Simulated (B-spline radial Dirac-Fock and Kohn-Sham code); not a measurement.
## Magnetic form factor of the 3d shell of Rf⁷⁷⁺

System: the Rf⁷⁷⁺ ion, configuration [Ar] 3d9 (predicted ground configuration).

Calculated with a radial atomic solver, using Dirac-Fock densities. ⟨j_K⟩ is the integral of the 3d radial density with the spherical Bessel function j_K(4πsr), s = sin θ/λ.

```
s (Å⁻¹)    ⟨j0⟩    ⟨j2⟩    ⟨j4⟩
      0  1.0000  0.0000  0.0000
   0.05  0.9997  0.0001  0.0000
    0.1  0.9989  0.0004  0.0000
   0.15  0.9975  0.0010  0.0000
    0.2  0.9956  0.0018  0.0000
   0.25  0.9931  0.0028  0.0000
    0.3  0.9901  0.0040  0.0000
   0.35  0.9865  0.0054  0.0000
    0.4  0.9824  0.0070  0.0000
   0.45  0.9778  0.0089  0.0000
    0.5  0.9726  0.0109  0.0000
    0.6  0.9608  0.0155  0.0001
    0.7  0.9470  0.0209  0.0002
    0.8  0.9314  0.0270  0.0003
    0.9  0.9140  0.0337  0.0005
      1  0.8949  0.0410  0.0007
    1.1  0.8743  0.0488  0.0011
    1.2  0.8523  0.0571  0.0015
    1.4  0.8045  0.0746  0.0026
    1.6  0.7527  0.0929  0.0043
```

Radial moments of the shell: ⟨r²⟩ = 0.01507, ⟨r⁴⟩ = 0.0003834, ⟨r⁶⟩ = 1.476e-05 in powers of bohr.
